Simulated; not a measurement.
All-electron atom: Pm I in [Xe] 4f5 6s2. Calculated with a radial shooting solver on a logarithmic mesh with Libxc functionals: Dirac Kohn-Sham, RPBE, spin-unpolarised, spherical densities, finite nucleus; open shells fill j = l - 1/2 first; Fermi nuclear charge, rms radius 4.962 fm.

Normalised radial functions P(r) = r R(r) (large component), r in bohr:

```
   r/bohr * 5s1/2, o 6s1/2, + 5d3/2 (the largest magnitude, 0.973, reaches the edge; | marks zero, & curves that meet)
 0.001785                             & *
 0.002839                             +o*
 0.004516                             +o *
 0.007239                             +o  *
  0.01151                             +o  *
  0.01831                             +o *
  0.02912                             &
  0.04632                        *   o|+
  0.07426                       *   o | +
   0.1181                             o*  +
   0.1878                             |  o+     *
   0.2987                            &o
   0.4751              *        + o   |
   0.7556                          +  | o  *
    1.211                             |      o +                 *
    1.927                          o  |               +*
    3.064               o             |   *         +
    4.873                o            *        +
    7.751                        o    *  +
    12.43                            o*+
```

5s1/2: eigenvalue -41.744 eV, 4 radial nodes at r = 0.0284, 0.112, 0.295, 0.702 bohr, <r> = 1.44 bohr, 90 % of the charge inside 2.08 bohr. 6s1/2: eigenvalue -3.482 eV, 5 radial nodes at r = 0.0284, 0.112, 0.293, 0.685, 1.74 bohr, <r> = 4.43 bohr, 90 % of the charge inside 6.55 bohr. 5d3/2 (empty): eigenvalue -1.847 eV, 2 radial nodes at r = 0.275, 0.851 bohr, <r> = 3.30 bohr, 90 % of the charge inside 5.52 bohr.

The run behind this needed 0.22 s of wall time on one thread (processor not recorded).
